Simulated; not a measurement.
`C=COC(=O)[SiH3]` + `[OH][Al]([SH])[SH]` → `[SiH3][O][Al]([SH])[SH]` + `C=COC=O`  (ligand exchange at the Si–C bond)

Gas-phase electronic energies from the program, PBE0-D4/def2-TZVP geometries. CCSD(T)/CBS adds triple-zeta CCSD(T) − MP2 to the extrapolated MP2 energy (def2 sets, frozen cores). Functionals use def2-TZVPP. B3LYP here is the variant with VWN-RPA as its local correlation; programs differ in this. One conformer a species, not always the lowest.

| level | ΔE (kJ/mol) | difference from CCSD(T)/CBS |
| --- | --- | --- |
| PBE-D4 | -94.6 | 18.9 |
| r2SCAN-D4 | -108.7 | 4.8 |
| PBE0-D4 | -106.2 | 7.3 |
| B3LYP-D4 | -114.0 | -0.5 |
| ωB97X-V | -113.3 | 0.2 |
| ωB97M-V | -112.6 | 0.9 |
| B2PLYP | -116.2 | -2.7 |
| PBE | -93.9 | 19.6 |
| r2SCAN | -108.5 | 5.0 |
| PBE0 | -105.4 | 8.1 |
| B3LYP | -112.9 | 0.6 |
| HF/def2-TZVPP | -140.7 | -27.2 |
| MP2/def2-TZVPP | -118.7 | -5.2 |
| SCS-MP2/def2-TZVPP | -122.0 | -8.5 |
| CCSD/def2-TZVPP | -120.0 | -6.5 |
| CCSD(T)/def2-TZVPP | -115.3 | -1.8 |
| HF/def2-QZVPP | -142.3 | -28.8 |
| MP2/def2-QZVPP | -118.2 | -4.7 |
| SCS-MP2/def2-QZVPP | -121.4 | -7.9 |
| HF/CBS(def2) | -142.5 | -29.0 |
| MP2/CBS(def2) | -116.9 | -3.4 |
| CCSD/CBS(def2) | -118.2 | -4.7 |
| CCSD(T)/CBS | -113.5 | 0 |

Largest T1 diagnostic among the species: 0.016.

In def2-TZVPP, CCSD(T) changes the Hartree–Fock value by +25.4 kJ/mol (the triples alone add +4.7 kJ/mol) and MP2 changes it by +22.0 kJ/mol. From PBE to PBE0 (25 % exact exchange), in def2-TZVPP and without D4, ΔE moves by −11.5 kJ/mol.

CCSD(T)/CBS has its own doubt, a few kJ/mol and more with outer-core shells, so smaller differences from it don't rank the levels.

Wall-clock times of runs on species here (7 to 12 atoms): PBE-D4/def2-TZVPP single point (4 runs), 2.2 to 3 s each; B3LYP-D4/def2-TZVPP single point (4 runs), 4.7 to 6.5 s each; wB97X-V/def2-TZVPP single point (4 runs), 7.5 to 11 s each; wB97M-V/def2-TZVPP single point (4 runs), 9.5 to 15 s each; PBE0-D4/def2-TZVP relaxation (4 runs), 28 to 97 s each; CCSD(T)/def2-TZVPP single point (4 runs), 50 s to 5.1 min each. They ran on 2 to 4 threads of Arm Neoverse V1 (where recorded). Some hosts were shared, and the program was a development build.
